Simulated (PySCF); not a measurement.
The aim was a calculation of Br2Sn, charge +1, doublet, geometry from GFN2-xTB (such geometries of metal compounds can be far from the true shape) (a state made from the parent by changing its charge; the spin is typed, not shown lowest) (core potentials on Sn) with PBE0/def2-SV(P) in PySCF.

Here is a job for PySCF.
```python
from pyscf import gto, scf, dft

mol = gto.M(
    atom='''
Sn   -0.02282736   -0.00101572    1.02101170
Bn    1.03639339    1.68673076   -0.70481009
Br   -1.00378288   -1.68527973   -0.75377805
''',
    basis='def2-sv(p)',
    ecp={'Sn': 'def2-sv(p)'},
    charge=1,
    spin=1,
    verbose=4,
)

mf = dft.UKS(mol)
mf.xc = 'pbe0'
mf.kernel()
```

What the program printed (banner, timings and long lists left out):

```
Traceback (most recent call last):
  File "input.py", line 3, in <module>
  File "site-packages/pyscf/gto/mole.py", line 119, in M
  File "site-packages/pyscf/gto/mole.py", line 2558, in build
  File "site-packages/pyscf/gto/mole.py", line 394, in format_atom
  File "site-packages/pyscf/gto/mole.py", line 394, in <listcomp>
  File "site-packages/pyscf/gto/mole.py", line 373, in str2atm
  File "site-packages/pyscf/data/elements.py", line 1218, in _atom_symbol
RuntimeError: Unsupported atom symbol BN
```

Problem. What went wrong, and how is it mended?

Solution. The element symbol of atom 2 was typed as Bn. The program stops before any SCF cycle: `RuntimeError: Unsupported atom symbol BN`. Mend: type Br.
```diff
     atom='''
-Sn   -0.02282736   -0.00101572    1.02101170
-Bn    1.03639339    1.68673076   -0.70481009
-Br   -1.00378288   -1.68527973   -0.75377805
+Sn   -0.022827   -0.001016    1.021012
+Br    1.036393    1.686731   -0.704810
+Br   -1.003783   -1.685280   -0.753778
 ''',
```
The mended run converges to -5361.14752 Eh.
